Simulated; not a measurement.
The gradient vanishes at this geometry of SnHF (point group C∞v).

```xyz
3

Sn     0.0000     0.0000     0.0253
H      0.0000     0.0000     2.0242
F      0.0000     0.0000    -2.0496
```
Charge 0, spin multiplicity 1.

### Question
Minimum or saddle, according to PBE0-D3(BJ)/def2-TZVP with def2 ECPs, restricted?

### Answer
Saddle of order 2, 964i, 964i cm⁻¹. Harmonic wavenumbers (cm⁻¹): 964i, 964i, 425, 1250. The lowest imaginary mode moves mainly H2. Stepping along it and relaxing lowers the energy by 237.6 kJ/mol: the bonds are kept, in a shape that is bent, 93° (that point against this one: H–Sn 1.78 against 2.00 Å; F–Sn 1.94 against 2.07 Å; sorted bond angles differing by up to 87°), and the point group is then Cs (minimum). The finite-difference Hessian keeps the D3 coordination weights fixed.
